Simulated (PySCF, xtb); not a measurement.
B(H)3(MeCN) (C₂H₆BN), SMILES B.CC#N (of its parts, which are bonded in the computed structure), neutral, multiplicity 1.

GFN2-xTB in xtb at its own geometry gives an orbital gap of 3.70 eV and a dipole moment of 6.14 D.

The structure is a stationary point at ωB97X-D3(BJ)/def2-SVP.

Question: What does PySCF with PBE0/def2-TZVP give? (The exact figures need the calculation; the answer reports its results.)

Answer: gap 7.32 eV (levels -7.69 and -0.37 eV), dipole 7.36 D.
